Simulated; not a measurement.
Reactions of CH9NSSi2 (`NC[SiH]([SiH3])S`).

Calculated with an electronic-structure code (gas phase, PBE0-D4/def2-TZVP geometries, no zero-point term in ΔE). CCSD(T)/CBS is the MP2 limit (def2-TZVPP, def2-QZVPP) plus CCSD(T) − MP2 in def2-TZVPP, frozen cores. This one scheme is used for every species. Double bonds are as drawn, so ΔE can hold a change between cis and trans. DFT in def2-TZVPP. Each species was taken in one conformer, which may not be the lowest.

```json
{"reaction": "`NC[SiH]([SiH3])S` → `CS[SiH](N)[SiH3]`", "ωB97X-V (kJ/mol)": "-85", "ωB97M-V (kJ/mol)": "-86", "CCSD(T)/CBS(def2) (kJ/mol)": "-88"}
{"reaction": "`NC[SiH]([SiH3])S` + H–F → `FC[SiH]([SiH3])S` + NH₃", "ωB97X-V (kJ/mol)": "19", "ωB97M-V (kJ/mol)": "21", "CCSD(T)/CBS(def2) (kJ/mol)": "30"}
{"reaction": "`NC[SiH]([SiH3])S` + propane → `CC(C)[SiH3]` + `NC[SiH2]S`", "ωB97X-V (kJ/mol)": "19", "ωB97M-V (kJ/mol)": "14", "CCSD(T)/CBS(def2) (kJ/mol)": "18"}
{"reaction": "`NC[SiH]([SiH3])S` → `NC[SiH3]` + `[SiH]S`", "ωB97X-V (kJ/mol)": "185", "ωB97M-V (kJ/mol)": "164", "CCSD(T)/CBS(def2) (kJ/mol)": "174"}
{"reaction": "`NC[SiH]([SiH3])S` + `C/N=C/O` → `O[SiH]([SiH3])S` + `C/N=C\\CN`", "ωB97X-V (kJ/mol)": "-71", "ωB97M-V (kJ/mol)": "-72", "CCSD(T)/CBS(def2) (kJ/mol)": "-81"}
{"reaction": "`NC[SiH]([SiH3])S` + NH₃ → `N[SiH]([SiH3])S` + CH₃NH₂", "ωB97X-V (kJ/mol)": "-55", "ωB97M-V (kJ/mol)": "-53", "CCSD(T)/CBS(def2) (kJ/mol)": "-53"}
{"reaction": "`NC[SiH]([SiH3])S` + `BN` → `BN[SiH]([SiH3])S` + CH₃NH₂", "ωB97X-V (kJ/mol)": "-52", "ωB97M-V (kJ/mol)": "-52", "CCSD(T)/CBS(def2) (kJ/mol)": "-55"}
{"reaction": "`NC[SiH]([SiH3])S` + `BC[SiH2]O` → `O[SiH2][SiH]([SiH3])S` + `BCCN`", "ωB97X-V (kJ/mol)": "49", "ωB97M-V (kJ/mol)": "58", "CCSD(T)/CBS(def2) (kJ/mol)": "53"}
{"reaction": "`NC[SiH]([SiH3])S` + `OCF` → `F[SiH]([SiH3])S` + `NCCO`", "ωB97X-V (kJ/mol)": "-157", "ωB97M-V (kJ/mol)": "-158", "CCSD(T)/CBS(def2) (kJ/mol)": "-166"}
{"reaction": "`NC[SiH]([SiH3])S` + `BN[SiH2]F` → `BN[SiH]([SiH3])S` + `NC[SiH2]F`", "ωB97X-V (kJ/mol)": "10", "ωB97M-V (kJ/mol)": "10", "CCSD(T)/CBS(def2) (kJ/mol)": "11"}
```

Largest T1 diagnostic: 0.016, for `[SiH]S`.

Wall times of runs on species here (2 to 14 atoms): PBE0-D4/def2-TZVPP single point (25 runs), 0.15 to 7.5 s each on 2 to 4 threads, plus one NVIDIA H100 GPU for 2 of the runs; wB97M-V/def2-TZVPP single point (25 runs), 0.55 to 23 s each on 2 to 4 threads, plus one NVIDIA H100 GPU for 2 of the runs; MP2/def2-QZVPP single point (20 runs), 4.3 to 41 s each on 2 to 4 threads, plus one NVIDIA H100 GPU for 2 of the runs; PBE0-D4/def2-TZVP vibrational analysis (19 runs), 1.2 s to 4.9 min each on 2 to 4 threads. They ran on various AMD EPYC, Arm Neoverse and Intel Xeon processors (where recorded). Some hosts and some GPUs were shared with other jobs. The program was a development build.
